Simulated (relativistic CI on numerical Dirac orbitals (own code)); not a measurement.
# Forbidden lines of Ac⁴³⁺

Computed by Dirac-Coulomb-Breit CI, KLI orbitals optimised for each configuration, model QED, unscaled Slater integrals (own radial code, finite nucleus).

CI space (outside the closed core [Ar] 3d10): 4s2 4p6 4d10, 4s2 4p6 4d9 4f, 4s2 4p5 4d10 4f, 4s 4p6 4d10 4f, 4s2 4p6 4d9 5s, 4s2 4p6 4d9 5p, 4s2 4p6 4d9 5d, 4s2 4p5 4d10 5s, 4p6 4d10 4f2, 4p6 4d9 4f3, 4p5 4d10 4f3, 4p6 4d9 4f2 5s, 4p6 4d9 4f2 5p, 4p6 4d9 4f2 5d. Double excitations out of closed p, d and f shells are left out; levels of such configurations are missing from the list, as are those of other unlisted configurations, and high levels can miss mixing partners. These lack a partner that the ground configuration has and come out too high: 4s2 4p5 4d10 5s.

```tsv
λ vac (nm)	Lower	Upper	Type	A (s⁻¹)	log gf
0.64518	4s2 4p6 4d9 4f 3D°_2 [5]	4p6 4d9 4f3 5D°_0 [147]	E2	2.57e+05	-8.79
0.64682	4s2 4p6 4d9 4f 3D°_2 [5]	4p6 4d9 4f3 3P°_0 [131]	E2	9.65e+05	-8.22
0.64718	4s2 4p6 4d9 4f 3H°_5 [4]	4p6 4d9 4f3 3I°_7 [126]	E2	4.19e+05	-7.40
0.64919	4s2 4p6 4d9 4f 3H°_6 [8]	4p6 4d9 4f3 3K°_8 [136]	E2	8.90e+05	-7.02
0.65030	4s2 4p6 4d9 4f 3H°_6 [8]	4p6 4d9 4f3 3L°_8 [129]	E2	7.31e+05	-7.10
0.65043	4s2 4p6 4d9 4f 1D°_2 [9]	4p6 4d9 4f3 3P°_0 [131]	E2	1.97e+06	-7.90
0.65060	4s2 4p6 4d9 4f 3H°_6 [8]	4p6 4d9 4f3 3I°_7 [126]	E2	4.86e+05	-7.34
0.65262	4s2 4p6 4d9 4f 3H°_6 [8]	4p6 4d9 4f3 5L°_8 [106]	E2	2.16e+05	-7.63
1.6997	4s2 4p6 4d10 1S_0 [1]	4s2 4p6 4d9 5s 3D_2 [33]	E2	1.21e+09	-3.58
1.8116	4s2 4p6 4d10 1S_0 [1]	4s2 4p6 4d9 5s 1D_2 [31]	E2	1.38e+09	-3.47
3.7816	4s2 4p6 4d10 1S_0 [1]	4s2 4p6 4d9 4f 3D°_2 [17]	M2	3.76e+04	-7.39
3.8785	4s2 4p6 4d10 1S_0 [1]	4s2 4p6 4d9 4f 1D°_2 [15]	M2	2.12e+04	-7.62
4.3573	4s2 4p6 4d10 1S_0 [1]	4s2 4p6 4d9 4f 1D°_2 [9]	M2	1.66e+05	-6.63
4.5263	4s2 4p6 4d10 1S_0 [1]	4s2 4p6 4d9 4f 3D°_2 [5]	M2	8.17e+03	-7.90
21.394	4s2 4p6 4d9 4f 3F°_3 [6]	4s2 4p6 4d9 4f 3F°_3 [19]	M1	3.38e+04	-5.79
21.733	4s2 4p6 4d9 4f 3G°_4 [7]	4s2 4p6 4d9 4f 3F°_3 [19]	M1	1.90e+04	-6.03
23.533	4s2 4p6 4d9 4f 3D°_2 [5]	4s2 4p6 4d9 4f 3G°_3 [16]	M1	3.70e+04	-5.67
23.901	4s2 4p6 4d9 4f 3P°_1 [3]	4s2 4p6 4d9 4f 1D°_2 [15]	M1	1.09e+05	-5.33
24.279	4s2 4p6 4d9 4f 1D°_2 [9]	4s2 4p6 4d9 4f 3F°_3 [19]	M1	1.53e+05	-5.02
25.333	4s2 4p6 4d9 4f 3F°_3 [6]	4s2 4p6 4d9 4f 3G°_3 [16]	M1	2.13e+05	-4.84
25.552	4s2 4p6 4d9 4f 3H°_6 [8]	4s2 4p6 4d9 4f 3H°_5 [18]	M1	6.68e+05	-4.14
25.810	4s2 4p6 4d9 4f 3G°_4 [7]	4s2 4p6 4d9 4f 3G°_3 [16]	M1	5.10e+05	-4.45
26.370	4s2 4p6 4d9 4f 3F°_4 [10]	4s2 4p6 4d9 4f 3G°_4 [20]	M1	2.66e+05	-4.60
27.060	4s2 4p6 4d9 4f 3F°_4 [10]	4s2 4p6 4d9 4f 3F°_3 [19]	M1	3.03e+05	-4.63
27.101	4s2 4p6 4d9 4f 3D°_2 [5]	4s2 4p6 4d9 4f 1D°_2 [15]	M1	2.95e+05	-4.79
27.750	4s2 4p6 4d9 4f 3G°_5 [11]	4s2 4p6 4d9 4f 3G°_4 [20]	M1	4.40e+05	-4.34
28.181	4s2 4p6 4d9 4f 3H°_5 [4]	4s2 4p6 4d9 4f 3H°_4 [14]	M1	5.82e+05	-4.20
28.420	4s2 4p6 4d9 4f 3D°_3 [12]	4s2 4p6 4d9 4f 3G°_4 [20]	M1	6.40e+04	-5.16
28.622	4s2 4p6 4d9 4f 1D°_2 [9]	4s2 4p6 4d9 4f 3D°_2 [17]	M1	3.11e+05	-4.72
29.224	4s2 4p6 4d9 4f 3D°_3 [12]	4s2 4p6 4d9 4f 3F°_3 [19]	M1	2.71e+05	-4.61
29.515	4s2 4p6 4d9 4f 3F°_3 [6]	4s2 4p6 4d9 4f 1D°_2 [15]	M1	3.20e+05	-4.68
29.599	4s2 4p6 4d9 4f 3F°_4 [10]	4s2 4p6 4d9 4f 3H°_5 [18]	M1	2.19e+04	-5.50
31.350	4s2 4p6 4d9 4f 3G°_5 [11]	4s2 4p6 4d9 4f 3H°_5 [18]	M1	1.22e+05	-4.70
32.195	4s2 4p6 4d9 4f 3G°_4 [7]	4s2 4p6 4d9 4f 3H°_4 [14]	M1	1.02e+05	-4.85
35.753	4s2 4p6 4d9 4f 3D°_3 [12]	4s2 4p6 4d9 4f 3D°_2 [17]	M1	1.14e+05	-4.96
37.103	4s2 4p6 4d9 4f 3D°_3 [12]	4s2 4p6 4d9 4f 3G°_3 [16]	M1	2.24e+04	-5.49
43.767	4s2 4p6 4d9 4f 3D°_1 [13]	4s2 4p6 4d9 4f 3D°_2 [17]	M1	1.77e+05	-4.60
64.348	4s2 4p6 4d9 4f 3D°_2 [5]	4s2 4p6 4d9 4f 3D°_3 [12]	M1	1.63e+04	-5.15
65.070	4s2 4p6 4d9 4f 3H°_5 [4]	4s2 4p6 4d9 4f 3G°_5 [11]	M1	4.19e+03	-5.53
74.013	4s2 4p6 4d9 4f 3P°_1 [3]	4s2 4p6 4d9 4f 1D°_2 [9]	M1	9.13e+03	-5.43
79.856	4s2 4p6 4d9 4f 3F°_3 [6]	4s2 4p6 4d9 4f 3D°_3 [12]	M1	1.15e+04	-5.11
84.880	4s2 4p6 4d9 4f 3H°_4 [14]	4s2 4p6 4d9 4f 3H°_5 [18]	M1	1.81e+04	-4.67
91.375	4s2 4p6 4d9 4f 3G°_4 [7]	4s2 4p6 4d9 4f 3G°_5 [11]	M1	1.30e+04	-4.75
102.18	4s2 4p6 4d9 4f 3F°_3 [6]	4s2 4p6 4d9 4f 3F°_4 [10]	M1	7.78e+03	-4.96
122.99	4s2 4p6 4d9 4f 3H°_5 [4]	4s2 4p6 4d9 4f 3H°_6 [8]	M1	6.73e+03	-4.70
```

Terms are leading LS components. Brackets give the number of a level in order of energy, since labels repeat. The list gives strong lines, with weight on those to low levels, among the lowest 200 of 2548 levels, so that lines to higher ones, which can be the strongest, are missing. Levels whose partners in the same complex of configurations lie outside the list can be far off, and so can their lines. Rates are taken at the computed energies, electric ones in the length gauge.

At this charge energies of transitions that change n are usually good to better than 1 %, and those within a shell (Δn = 0) to a few per cent.

LS names give the leading component of a level, which can be under half, so a name can repeat, a term be missing and a line seem to break the LS rules.

Timing: the calculation behind this needed 3.1 s (wall time) on one thread of Arm Neoverse N1. The host was shared, so the time is rough.
